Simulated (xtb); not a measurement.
xtb input (GFN2-xTB):

```bash
xtb mol.xyz --gfn 2 --ohess tight --chrg 0 --uhf 0
```
mol.xyz:
```
6

Si    -0.84616958    -0.11414997    -0.16873470
Ge     1.34035514     0.22421626    -0.80487686
H     -1.78057573     1.04586101    -0.19451027
H     -1.79011719    -1.03041743     0.59183670
H      1.74753763    -1.13876157    -0.08307685
H      1.28028472     0.99532935     0.63423199
```

End of the output:

```
           -------------------------------------------------
          | TOTAL ENERGY               -5.656986563013 Eh   |
          | TOTAL ENTHALPY             -5.625292002061 Eh   |
          | TOTAL FREE ENERGY          -5.659221121574 Eh   |
          | GRADIENT NORM               0.000209567923 Eh/α |
          | HOMO-LUMO GAP               2.194547781499 eV   |
           -------------------------------------------------

------------------------------------------------------------------------
------------------------------------------------------------------------
 total:
 SCF:
 ANC optimizer:
Note: The following floating-point exceptions are signalling: IEEE_UNDERFLOW_FLAG IEEE_DENORMAL
normal termination of xtb
 analytical hessian:
```
